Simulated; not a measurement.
Reactions of `COC(C)(O)F`.

Program: an electronic-structure code. Geometries: PBE0-D4/def2-TZVP. ΔE: electronic, gas phase. CCSD(T)/CBS adds triple-zeta CCSD(T) − MP2 to the extrapolated MP2 energy (def2 sets, frozen cores). This one scheme is used for every species. Functionals use def2-TZVPP. One conformer a species, not always the lowest.

```tsv
reaction	CCSD(T)/CBS(def2) (kJ/mol)
`COC(C)(O)F` + H–F → `COC(C)(F)F` + H₂O	2
`COC(C)(O)F` + `C=N` → `C=NC(C)(O)F` + CH₃OH	6
`COC(C)(O)F` + `[OH][Al]([OH])[SH]` → `C[O][Al]([OH])[SH]` + `CC(O)(O)F`	?
`COC(C)(O)F` + `NBCl` → `CNBCl` + `CC(O)(O)F`	-22
```

(1) Fill in the missing values. (Estimate.)

Largest T1 diagnostic: 0.012, for `[OH][Al]([OH])[SH]`.

Results:

(1) The program gave: `COC(C)(O)F` + `[OH][Al]([OH])[SH]` → `C[O][Al]([OH])[SH]` + `CC(O)(O)F`: +11.0 kJ/mol.

Wall times of runs on species here: PBE0-D4/def2-TZVP vibrational analysis (8 runs), 0.8 s to 2.4 min each. They ran on 2 to 4 threads of Arm Neoverse V1 (where recorded). Some shared hosts; development build.
